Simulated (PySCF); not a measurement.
B(Br)(Me)(NH2) (CH5BBrN), SMILES CB(N)Br. Heavy atoms are numbered as in [B:1]([Br:2])([CH3:3])[NH2:7]. Hydrogens are named by the atom that carries them.

Geometry: B3LYP-D3(BJ)/def2-SVP. The structure was generated by enumeration, and PubChem lists no compound with its InChIKey, so it may never have been made. One conformer was computed; it need not be the lowest.

Level of theory: HF/def2-TZVP run with PySCF.

ESP charges are fitted to the potential on shells at 1.4 to 2.0 van der Waals radii. Atomic charges (e), one atom of each kind:

```json
[
 {"atom": "B1", "Löwdin": "-0.97", "ESP fit": "0.64", "meta-Löwdin": "0.30", "Mulliken": "0.31", "IAO": "0.33"},
 {"atom": "Br2", "Löwdin": "0.40", "ESP fit": "-0.28", "meta-Löwdin": "-0.21", "Mulliken": "-0.24", "IAO": "-0.17"},
 {"atom": "C3 (CH3)", "Löwdin": "-0.26", "ESP fit": "-0.58", "meta-Löwdin": "-0.42", "Mulliken": "-0.41", "IAO": "-0.54"},
 {"atom": "H on C3", "Löwdin": "0.14", "ESP fit": "0.14", "meta-Löwdin": "0.12", "Mulliken": "0.13", "IAO": "0.15"},
 {"atom": "N7 (NH2)", "Löwdin": "0.03", "ESP fit": "-1.05", "meta-Löwdin": "-0.49", "Mulliken": "-0.55", "IAO": "-0.61"},
 {"atom": "H on N7", "Löwdin": "0.19", "ESP fit": "0.43", "meta-Löwdin": "0.24", "Mulliken": "0.26", "IAO": "0.28"}
]
```

Computed Mayer and Wiberg (Löwdin basis) orders of the bonds:
```tsv
bond	Mayer	Wiberg
B1–Br2	1.14	1.86
B1–C3	1.03	1.32
B1–N7	1.37	1.87
```
